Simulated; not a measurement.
**Nudged elastic band run: C2H3Sn**

Input file:

```yaml
crystal:
  periodic: [false, false, false]
  atoms:
    - { symbol: C, position_ang: [-0.396947, -1.854816, -0.174347] }
    - { symbol: C, position_ang: [-0.05182, -0.680223, -0.028085] }
    - { symbol: Sn, position_ang: [0.744993, 1.241408, 0.310805] }
    - { symbol: H, position_ang: [-0.727283, -2.876806, -0.313327] }
    - { symbol: H, position_ang: [0.818166, 2.043129, -1.233896] }
    - { symbol: H, position_ang: [-0.345109, 2.063208, 1.39275] }
magnetization:
  spin_polarized: true
  initial_magnetization: 1
basis:
  gaussian: { orbitals: def2-SVP }
hamiltonian:
  xc: pbe
neb:
  order_check: false
  images: 5
  f_tol: 0.05
  max_iterations: 60
  final_atoms:
    - { symbol: C, position_ang: [-0.39477987, -1.85565059, -0.17250535] }
    - { symbol: C, position_ang: [-0.21776002, -0.63765385, -0.10204189] }
    - { symbol: Sn, position_ang: [-0.13445099, 1.4683641, -0.0805744] }
    - { symbol: H, position_ang: [-0.52364451, -2.92980651, -0.22316974] }
    - { symbol: H, position_ang: [1.23752355, 1.9355834, -1.04662645] }
    - { symbol: H, position_ang: [0.07511185, 1.95506344, 1.57881783] }
  initial_path:
    images:
      - { positions_ang: [[-0.396947, -1.854816, -0.174347], [-0.05182, -0.680223, -0.028085], [0.744993, 1.241408, 0.310805], [-0.727283, -2.876806, -0.313327], [0.818166, 2.043129, -1.233896], [-0.345109, 2.063208, 1.39275]] }
      - { positions_ang: [[-0.3923311, -1.86457574, -0.17060038], [-0.08785355, -0.68118258, -0.04018073], [0.59573156, 1.27535565, 0.24675057], [-0.68860539, -2.86822126, -0.3025221], [0.91102994, 2.0229711, -1.25689475], [-0.29597146, 2.05155283, 1.4773474]] }
      - { positions_ang: [[-0.3877152, -1.87433548, -0.16685376], [-0.12388711, -0.68214216, -0.05227647], [0.44647012, 1.3093033, 0.18269613], [-0.64992777, -2.85963652, -0.2917172], [1.00389389, 2.0028132, -1.27989351], [-0.24683393, 2.03989767, 1.56194479]] }
      - { positions_ang: [[-0.38309931, -1.88409522, -0.16310714], [-0.15992066, -0.68310173, -0.0643722], [0.29720868, 1.34325095, 0.1186417], [-0.61125016, -2.85105179, -0.2809123], [1.09675783, 1.9826553, -1.30289226], [-0.19769639, 2.0282425, 1.64654219]] }
      - { positions_ang: [[-0.38699283, -1.87461368, -0.16623987], [-0.17920045, -0.66795244, -0.07692876], [0.15332212, 1.38495533, 0.05223633], [-0.58204827, -2.87730336, -0.26166478], [1.14367974, 1.96696466, -1.21747032], [-0.10676031, 2.00384948, 1.62396741]] }
      - { positions_ang: [[-0.39088635, -1.86513213, -0.16937261], [-0.19848024, -0.65280314, -0.08948532], [0.00943557, 1.42665972, -0.01416903], [-0.55284639, -2.90355493, -0.24241726], [1.19060164, 1.95127403, -1.13204839], [-0.01582423, 1.97945646, 1.60139262]] }
      - { positions_ang: [[-0.39477987, -1.85565059, -0.17250535], [-0.21776002, -0.63765385, -0.10204189], [-0.13445099, 1.4683641, -0.0805744], [-0.52364451, -2.92980651, -0.22316974], [1.23752355, 1.9355834, -1.04662645], [0.07511185, 1.95506344, 1.57881783]] }
```

Command:

```bash
$ dft run input.yaml --threads 1 --pin off --max-ram 2048MiB --backend cpu --events-out ev --progress --plain --runs-dir out
```

Output, in part (warnings, iteration lines, the closing report on the highest movable image, with atoms numbered from 0):

```
NEB end point (image 0): max|allowed force component| = 3.813e-3 eV/Å (the criterion of neb.relax_end_points is 1.000e-2)
NEB end point (image 6): max|allowed force component| = 1.191e-2 eV/Å (the criterion of neb.relax_end_points is 1.000e-2)
NEB iter   1: max|band force component| = 3.852e0 eV/Å  barrier→ = 0.6163 eV  barrier← = 0.6163 eV  Δτ_max = 0.2000 Å  (216 SCF iters)
NEB iter   2: max|band force component| = 7.505e-1 eV/Å  barrier→ = 0.4304 eV  barrier← = 0.4304 eV  Δτ_max = 0.0745 Å  (162 SCF iters)
NEB iter   3: max|band force component| = 1.518e-1 eV/Å  barrier→ = 0.3965 eV  barrier← = 0.3965 eV  CI = image 3  Δτ_max = 0.0083 Å  (158 SCF iters)
NEB iter   4: max|band force component| = 8.548e-2 eV/Å  barrier→ = 0.3956 eV  barrier← = 0.3956 eV  CI = image 3  Δτ_max = 0.0085 Å  (159 SCF iters)
NEB iter   5: max|band force component| = 5.391e-2 eV/Å  barrier→ = 0.3949 eV  barrier← = 0.3949 eV  CI = image 3  Δτ_max = 0.0084 Å  (145 SCF iters)
NEB iter   6: max|band force component| = 2.542e-2 eV/Å  barrier→ = 0.3944 eV  barrier← = 0.3944 eV  CI = image 3  Δτ_max = 0.0000 Å  (301 SCF iters)
Total energy: -7945.72514736 eV, -292.0000133595 hartree
Atom 0 at    -0.400417    -1.895231    -0.175090 Å, force    -0.019627    -0.021323    -0.006688 eV/Å
Atom 1 at    -0.139448    -0.694975    -0.070190 Å, force     0.004256     0.003535     0.001928 eV/Å
Atom 2 at     0.295881     1.310819     0.109941 Å, force     0.000455    -0.012753     0.001205 eV/Å
Atom 3 at    -0.637722    -2.947822    -0.269829 Å, force     0.015210     0.025411     0.004335 eV/Å
Atom 4 at     1.069256     2.074876    -1.195645 Å, force     0.001673     0.001683    -0.005012 eV/Å
Atom 5 at    -0.145550     2.088233     1.554713 Å, force    -0.001967     0.003448     0.004233 eV/Å
Dipole moment:     0.016146     0.083007     0.007103 e Å
```

The run converged. A vibrational analysis at the climbing image gives one clearly imaginary mode, 622i cm⁻¹: a first-order saddle point.

Final band (atoms are numbered from 1 in the order of the input):

```csv
image,path coordinate (Å),energy (eV),height of Sn3 over the plane of its neighbours (Å)
0,0.00,0.00,0.65
1,0.24,0.03,0.54
2,0.48,0.23,0.28
3,0.72,0.39,0.00
4,0.96,0.23,-0.28
5,1.21,0.03,-0.54
6,1.45,0.00,-0.65
```

The run took 88 s on 1 thread of Arm Neoverse V1 (shared host), peak memory 0.14 GiB.
